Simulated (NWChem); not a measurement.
```
                SMILES   formula       geometry optimised at
-  -------------------  --------  --------------------------
A           C[SiH](O)F   CH5FOSi               PBE0/def2-SVP
B  [Si@H]([SiH2]F)(N)F  Si2NH5F2  B3LYP/6-31G* (spherical d)
C        N[Si@@H](O)CF  CH6FNOSi  B3LYP/6-31G* (spherical d)
D     F[SiH]([SiH2]N)F  Si2NH5F2  B3LYP/6-31G* (spherical d)
```

Task: Rank by dipole moment, lowest first, as NWChem gives it at r2SCAN/def2-TZVP. Flexible species stand in one conformer each, which need not be the lowest.

Result: C (0.94 D), D (1.37 D), B (1.83 D), A (2.19 D)
